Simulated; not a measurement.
Reactions of C2H9AsSi, SMILES `C[As](C)[SiH3]`.

Gas-phase electronic energies from the program, PBE0-D4/def2-TZVP geometries. CBS: MP2 limit from def2 TZ/QZ plus the TZ coupled-cluster correction, frozen cores. This one scheme is used for every species, atoms too. Functionals use def2-TZVPP. Open shells (•) are unrestricted, without spin–orbit coupling. Spin–orbit coupling would lower the free atoms: a little for C, Si. Bonds to As, Ge, Zn are less sure, by a few kJ/mol each and by 10 to 20 or more in all where they break to atoms, as the def2 sets lack core-valence functions. Scalar relativity is left out up to krypton. Each species was taken in one conformer, which may not be the lowest.

```tsv
reaction	PBE-D4 (kcal/mol)	ωB97M-V (kcal/mol)	CCSD(T)/CBS(def2) (kcal/mol)
`C[As](C)[SiH3]` → `C[SiH2]C[AsH2]`	1.8	-0.7	0.3
`C[As](C)[SiH3]` → As• + 2 C• + 9 H• + Si•	1039.5	1033.9	1033.5
`C[As](C)[SiH3]` → `CC[AsH][SiH3]`	4.3	4.4	4.2
`C[As](C)[SiH3]` → `C[AsH]C[SiH3]`	8.3	6.1	6.4
`C[As](C)[SiH3]` + `[OH][Al]([OH])[F]` → `C[O][Al]([OH])[F]` + `C[AsH][SiH3]`	17.4	17.4	18.6
`C[As](C)[SiH3]` + `[SH][Zn][Cl]` → `C[S][Zn][Cl]` + `C[AsH][SiH3]`	8.4	9.4	9.7
`C[As](C)[SiH3]` + `[SH][GeH3]` → `[SiH3][S][GeH3]` + `C[AsH]C`	-6.9	-8.6	-8.6
`C[As](C)[SiH3]` → `C[AsH]C` + `[SiH2]`	65.3	61.3	63.1
`C[As](C)[SiH3]` + CH₄ → `C[As](C)C` + SiH₄	14.5	12.1	12.4
`C[As](C)[SiH3]` + `C=C(S)Cl` → `C=C(Cl)S[SiH3]` + `C[AsH]C`	-5.4	-6.9	-6.6
```

Largest T1 diagnostic: 0.014, for `[SiH2]`.

Wall times of runs on species here (3 to 13 atoms): PBE-D4/def2-TZVPP single point (18 runs), 0.3 to 4.3 s each; B97M-V/def2-TZVPP single point (16 runs), 0.65 to 15 s each; PBE0-D4/def2-TZVP relaxation (18 runs), 0.85 to 64 s each; PBE0-D4/def2-TZVP vibrational analysis (16 runs), 0.9 s to 4 min each. They ran on 2 to 4 threads of various AMD EPYC, Arm Neoverse and Intel Xeon processors (where recorded). Some hosts were shared with other jobs. The program was a development build.
